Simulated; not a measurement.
`O[SiH](Cl)O[SiH2]Cl` + `CN([SiH2]F)[SiH](O)O` → `CN([SiH2]F)[SiH2]Cl` + `O[SiH](O)O[SiH](O)Cl`  (redistribution)

Calculated with an electronic-structure code (gas phase, PBE0-D4/def2-TZVP geometries, no zero-point term in ΔE). CCSD(T)/CBS is the MP2 limit (def2-TZVPP, def2-QZVPP) plus CCSD(T) − MP2 in def2-TZVPP, frozen cores. Each species was taken in one conformer, which may not be the lowest.

```csv
level,ΔE (kJ/mol)
HF/def2-QZVPP,-14.3
CCSD/CBS(def2),-12.5
```

**Question.** What does CCSD(T)/CBS give? (Best estimate.)

**Answer.** Computed: -12.2 kJ/mol. The listed levels differ from it by -2.1, -0.3 kJ/mol.

Largest T1 diagnostic among the species: 0.012.

CCSD(T)/CBS has its own doubt, a few kJ/mol and more with outer-core shells, so smaller differences from it don't rank the levels.

Wall times of runs on species here: PBE0-D4/def2-TZVP relaxation (4 runs), 26 s to 2.9 min each. They ran on one NVIDIA H100 GPU, with 2 threads of AMD EPYC 7R13. Shared hosts and GPUs; development build.
